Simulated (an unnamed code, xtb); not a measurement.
# Ranking isomers of C3H6Al

8 gas-phase structures of C3H6Al, found in a search over its isomers (lower ones may exist). Each was relaxed with GFN2-xTB; where two conformers were screened, the lower at r2SCAN-D4/def2-SVP is listed:

A. `[CH2]/C=[CH]\[AlH2]`, a doublet
B. `C/C=[CH]/[AlH]`, a doublet
C. `[AlH][CH]1CC1`, a doublet
D. `C/C=[CH]\[AlH]`, a doublet
E. a doublet given by its coordinates
F. `[AlH2][C]1CC1`, a doublet
G. `CC=[C][AlH2]`, a doublet
H. `[CH2][C](=C)[AlH2]`, a doublet

E (Å):

```xyz
10

C    -1.5217   -1.7107    2.2142
C    -0.3812   -0.8284    1.8746
C     0.6027   -0.7111    1.0223
Al    0.7398    0.8929    2.2665
H    -2.4603   -1.1972    2.0088
H    -1.5053   -1.9699    3.2718
H    -1.4800   -2.6274    1.6215
H     0.9376   -1.3122    0.1873
H     0.1621    2.2714    1.8638
H     1.7173    0.8929    3.4670
```

Close contacts (Å): C1–C2 1.48, C2–C3 1.31, C2–Al4 2.09, C3–Al4 2.03, C1–H5 1.09, C1–H6 1.09, C1–H7 1.09, C3–H8 1.08, Al4–H9 1.55, Al4–H10 1.55.

**Question.** Estimate their order in r2SCAN-D4/def2-SVP energy at these geometries, lowest first.

**Answer.** Calculated order at r2SCAN-D4/def2-SVP: B (0.0), D (0.6), A (3.7), H (5.8), C (7.2), G (15.9), E (18.5), F (20.9) kcal/mol. Less than 1 kcal/mol parts B and D, so the order within that pair means little.

Energies above the lowest of each column, in kcal/mol; the last columns are at PBE0-D3(BJ)/def2-SVP geometries and were run for some of them only (a dash: not run or not comparable):

```csv
structure,GFN2-xTB,HF/STO-3G,r2SCAN-D4/def2-SVP,PBE0-D3(BJ)/def2-SVP,CCSD(T)/def2-SVP
B,9.3,22.9,0.0,0.0,0.0
D,8.4,21.5,0.6,0.7,1.5
A,0.0,0.0,3.7,5.7,5.9
H,6.1,1.1,5.8,9.3,–
C,7.5,22.5,7.2,–,–
G,5.7,13.8,15.9,–,–
E,5.2,42.6,18.5,–,–
F,5.5,16.2,20.9,–,–
```

CCSD(T)/def2-SVP puts B lowest of those it was run on; GFN2-xTB picks A, HF/STO-3G picks A. Some further structures that were screened fall inside this span and aren't listed. Flexible structures stand in one conformer each, not always the lowest. Frequencies (PBE0-D3(BJ)/def2-SVP) were run for A, B, D alone. Open shells are spin-unrestricted, some with notable spin contamination.

Over these structures GFN2-xTB departs from r2SCAN-D4/def2-SVP by 7.5 kcal/mol on average once a common shift is removed. The r2SCAN-D4/def2-SVP energy: about 2.8 s on a shared host (unnamed code).

Hardware for the timed runs behind this: 2 threads of Arm Neoverse V1. The machines were shared, and the unnamed code was a development build.
